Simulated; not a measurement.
All-electron atom: Ti in [Ne] 3s2 3p5.5 3d2.5 4s2 (fractional occupations, a model configuration).

All-electron calculation, non-relativistic Kohn-Sham, exchange-only LDA, spin-polarised, spherical densities, point nucleus; open shells are filled with parallel spins first. Program: a radial shooting solver on a logarithmic mesh with Libxc functionals.

Energy parts (eV):
part                  energy
total             -22992.280
kinetic            22992.280
electron-nucleus  -54579.551
Hartree             9629.607
exchange           -1034.616

Orbitals (lengths in bohr, moments of r in powers of bohr):
[
 {"orbital": "1s up", "occ.": "1", "eigenvalue (eV)": "-4823.741", "<r^2>": "0.006634"},
 {"orbital": "1s down", "occ.": "1", "eigenvalue (eV)": "-4823.544", "<r^2>": "0.006633"},
 {"orbital": "2s up", "occ.": "1", "eigenvalue (eV)": "-529.1745", "<r^2>": "0.1278"},
 {"orbital": "2s down", "occ.": "1", "eigenvalue (eV)": "-528.1028", "<r^2>": "0.1274"},
 {"orbital": "2p up", "occ.": "3", "eigenvalue (eV)": "-442.8605", "<r^2>": "0.1048"},
 {"orbital": "2p down", "occ.": "3", "eigenvalue (eV)": "-441.9402", "<r^2>": "0.1044"},
 {"orbital": "3s up", "occ.": "1", "eigenvalue (eV)": "-62.0649", "<r^2>": "1.189"},
 {"orbital": "3s down", "occ.": "1", "eigenvalue (eV)": "-58.7255", "<r^2>": "1.194"},
 {"orbital": "3p up", "occ.": "3", "eigenvalue (eV)": "-39.3111", "<r^2>": "1.393"},
 {"orbital": "3p down", "occ.": "2.5", "eigenvalue (eV)": "-36.0287", "<r^2>": "1.408"},
 {"orbital": "3d up", "occ.": "2.5", "eigenvalue (eV)": "-4.9774", "<r^2>": "3.111"},
 {"orbital": "3d down", "occ.": "0", "eigenvalue (eV)": "-2.1938", "<r^2>": "4.423"},
 {"orbital": "4s up", "occ.": "1", "eigenvalue (eV)": "-4.1267", "<r^2>": "13.65"},
 {"orbital": "4s down", "occ.": "1", "eigenvalue (eV)": "-3.2155", "<r^2>": "16.82"}
]

The highest occupied level is 4s down at -3.215 eV. Virial ratio -V/T = 2.00000. The electron density at the nucleus is 7102 e/bohr^3. The spin density at the nucleus is 0.2028 e/bohr^3 (1s -0.1382, 2s -0.6630, 3s 0.2033, 4s 0.8007), a Fermi contact field of 10.6 T. Summed over all electrons, <r^2> = 49.23 bohr^2, which gives a Langevin (diamagnetic) susceptibility term of -39 x 10^-6 cm^3/mol. The density falls to 0.001 e/bohr^3 at r = 4.87 bohr.

The run behind this took 0.07 s (wall time) on one thread (processor not recorded).
